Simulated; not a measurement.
## One elementary step

Start structure (CH9ClSi2, singlet), relaxed at PBE0-D4/def2-TZVP:

Si1  (-0.978, 1.392, 0.494)
C2  (-0.861, 0.993, -1.329)
H3  (-0.735, 0.177, 1.320)
H4  (-2.336, 1.901, 0.830)
H5  (0.018, 2.425, 0.883)
Si6  (1.410, -2.033, 0.611)
Cl7  (2.476, -0.318, 0.219)
H8  (0.975, -2.007, 2.025)
H9  (0.243, -2.077, -0.298)
H10  (2.300, -3.190, 0.362)
H11  (-1.581, 0.219, -1.604)
H12  (-1.071, 1.880, -1.931)
H13  (0.140, 0.638, -1.582)
(Å)

The step: CH₆Si ([CH3][SiH3]) + SiH₃Cl ([SiH3][Cl]) → CH₆Si ([CH3][SiH3]) + SiH₃Cl ([SiH3][Cl]); bonds formed: Si1–Cl7, C2–Si6; bonds broken: Si1–C2, Si6–Cl7. Basis: def2-TZVPP and def2-QZVPP; cores frozen in the correlated methods. Extrapolation: Hartree–Fock as exp(−7.88 √X), correlation as X^−2.97. Energies below are by CCSD(T) at an estimated basis limit (MP2 extrapolated from triple and quadruple zeta, plus CCSD(T) − MP2 in triple zeta).

What are the electronic barrier and the energy of the step, from the start structure to the end structure? (To be estimated.)

By the calculation: Barrier 2.739 eV; step energy 0.000 eV (both ends alike: a degenerate step); reverse barrier, their difference, 2.739 eV. Barrier and step energy count from the start structure, the reverse barrier from the end structure.

The saddle point: One imaginary mode of 253i cm⁻¹.
```tsv
pair	start (Å)	saddle (Å)	end (Å)
Si1–Cl7	3.86	2.51	2.06
C2–Si6	4.25	2.06	1.87
Si1–C2	1.87	2.06	4.26
Si6–Cl7	2.06	2.51	3.86
```

Zero-point energy (harmonic, PBE0-D4): ZPE is 2.394 eV at the start and 2.443 eV at the saddle, so the barrier goes from 2.739 to 2.788 eV.

T1 diagnostic: at most 0.011.

Ligand swaps between two centres remove the fluorinated layer in thermal atomic layer etching, and scramble precursors in the gas phase.

Labels in which every atom is bracketed show which atoms are joined, not bond orders.

For scale, one of the runs: CCSD(T)/def2-TZVPP, 283 basis functions, launched by `dft run in.yaml --threads 8 --pin off --events-out ev --progress --plain --max-ram 19148MiB`. Hardware: 8 CPU threads of an Arm Neoverse V2, shared host. Wall time 78 s; peak host memory 7.6 GiB.
